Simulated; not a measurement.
Reactions of `C[SiH](C)[NH][AlH2]`.

Isolated molecules relaxed with PBE0-D4/def2-TZVP; ΔE leaves out vibrations. CCSD(T)/CBS adds triple-zeta CCSD(T) − MP2 to the extrapolated MP2 energy (def2 sets, frozen cores). This one scheme is used for every species. Functionals use def2-TZVPP. def2 core potentials past Kr. For Ga, Ge, Sn outer-core shells are correlated without core-valence functions, which leaves a few kJ/mol of doubt a bond. Scalar relativity is left out up to krypton. Each species was taken in one conformer, which may not be the lowest.

```json
{"reaction": "`C[SiH](C)[NH][AlH2]` + `[SiH3][SiH2]S` → `CS[SiH2][SiH3]` + `C[SiH2][NH][AlH2]`", "r2SCAN-D4 (kcal/mol)": "13.9", "CCSD/CBS(def2) (kcal/mol)": "13.8", "ωB97X-V (kcal/mol)": "13.3", "CCSD(T)/CBS(def2) (kcal/mol)": "13.6"}
{"reaction": "`C[SiH](C)[NH][AlH2]` + `BOC(C)C` → `BO[SiH](C)C` + `CC(C)[NH][AlH2]`", "r2SCAN-D4 (kcal/mol)": "-7.3", "CCSD/CBS(def2) (kcal/mol)": "-8.0", "ωB97X-V (kcal/mol)": "-7.5", "CCSD(T)/CBS(def2) (kcal/mol)": "-7.8"}
{"reaction": "`C[SiH](C)[NH][AlH2]` + `S[SiH2][GaH2]` → `[AlH2][SiH2]S` + `C[SiH](C)[NH][GaH2]`", "r2SCAN-D4 (kcal/mol)": "14.1", "CCSD/CBS(def2) (kcal/mol)": "12.8", "ωB97X-V (kcal/mol)": "12.9", "CCSD(T)/CBS(def2) (kcal/mol)": "12.7"}
{"reaction": "`C[SiH](C)[NH][AlH2]` + `[OH][SnH3]` → `C[O][SnH3]` + `C[SiH2][NH][AlH2]`", "r2SCAN-D4 (kcal/mol)": "24.8", "CCSD/CBS(def2) (kcal/mol)": "24.6", "ωB97X-V (kcal/mol)": "23.4", "CCSD(T)/CBS(def2) (kcal/mol)": "24.9"}
{"reaction": "`C[SiH](C)[NH][AlH2]` + `N=C(O)Cl` → `COC(=N)Cl` + `C[SiH2][NH][AlH2]`", "r2SCAN-D4 (kcal/mol)": "26.3", "CCSD/CBS(def2) (kcal/mol)": "25.5", "ωB97X-V (kcal/mol)": "24.3", "CCSD(T)/CBS(def2) (kcal/mol)": "25.6"}
{"reaction": "`C[SiH](C)[NH][AlH2]` + `BN` → `BN[SiH](C)C` + `[NH2][AlH2]`", "r2SCAN-D4 (kcal/mol)": "3.0", "CCSD/CBS(def2) (kcal/mol)": "2.7", "ωB97X-V (kcal/mol)": "2.8", "CCSD(T)/CBS(def2) (kcal/mol)": "2.8"}
{"reaction": "`C[SiH](C)[NH][AlH2]` + CH₃OH → `CO[SiH](C)C` + `[NH2][AlH2]`", "r2SCAN-D4 (kcal/mol)": "-10.2", "CCSD/CBS(def2) (kcal/mol)": "-9.7", "ωB97X-V (kcal/mol)": "-10.1", "CCSD(T)/CBS(def2) (kcal/mol)": "-9.4"}
{"reaction": "`C[SiH](C)[NH][AlH2]` + `O[BH][GeH3]` → `C[SiH](C)[GeH3]` + `OB[NH][AlH2]`", "r2SCAN-D4 (kcal/mol)": "-18.3", "CCSD/CBS(def2) (kcal/mol)": "-16.5", "ωB97X-V (kcal/mol)": "-17.0", "CCSD(T)/CBS(def2) (kcal/mol)": "-16.6"}
{"reaction": "`C[SiH](C)[NH][AlH2]` + `O[Si]O` → `CO[Si]O` + `C[SiH2][NH][AlH2]`", "r2SCAN-D4 (kcal/mol)": "24.3", "CCSD/CBS(def2) (kcal/mol)": "24.4", "ωB97X-V (kcal/mol)": "22.8", "CCSD(T)/CBS(def2) (kcal/mol)": "24.7"}
```

Largest T1 diagnostic: 0.015, for `O[Si]O`.

Wall-clock times of runs on species here (5 to 15 atoms): PBE0-D4/def2-TZVPP single point (24 runs), 0.6 to 6.5 s each on 2 to 4 threads, plus one NVIDIA H100 GPU for 2 of the runs; wB97X-V/def2-TZVPP single point (24 runs), 1.8 to 14 s each on 2 to 4 threads, plus one NVIDIA H100 GPU for 2 of the runs; PBE0-D4/def2-TZVP relaxation (24 runs), 3.3 to 73 s each on 2 to 4 threads, plus one NVIDIA H100 GPU for 2 of the runs; PBE0-D4/def2-TZVP vibrational analysis (19 runs), 9 s to 4.5 min each on 2 to 4 threads, plus one NVIDIA H100 GPU for one of the runs. They ran on various AMD EPYC, Arm Neoverse and Intel Xeon processors (where recorded). Some hosts and some GPUs were shared, so the times are rough. The program was a development build.
